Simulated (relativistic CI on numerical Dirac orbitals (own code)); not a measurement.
# U⁵⁺: O4,5 absorption edge

Computed with this model: Dirac-Coulomb-Breit CI, orbitals from a KLI potential per configuration, QED by a radiative potential, valence Slater integrals scaled by 0.8, multiplet model of core-to-valence dipole absorption; configurations [Rn] 5f → [Xe] 4f14 5d9 5f2 6s2 6p6; 300 K; Lorentzian 1 eV and Gaussian 0.3 eV FWHM. Energies are those of the free ion, without screening or charge transfer. The branching ratio is the share of the lower-energy edge in the whole absorption, uncertain by about 0.02 where the edges overlap. S is read from ⟨S²⟩ = S(S + 1).

free ion: ground-state S = 0.50, centroid 118.58 eV. Peaks (eV, height): 103.2 (7), 116.2 (88), 120.8 (73), 122.0 (100).

Strongest unbroadened transitions for free ion:

```tsv
Energy (eV)	Relative strength
99.60	0.3
100.20	0.2
100.86	0.3
101.32	1.1
101.65	2.0
102.21	3.1
103.05	1.6
103.31	3.7
103.37	1.4
106.91	0.3
107.34	2.1
107.58	0.6
109.44	0.4
116.27	100.0
120.78	65.8
121.77	31.9
122.03	75.9
122.34	2.0
```
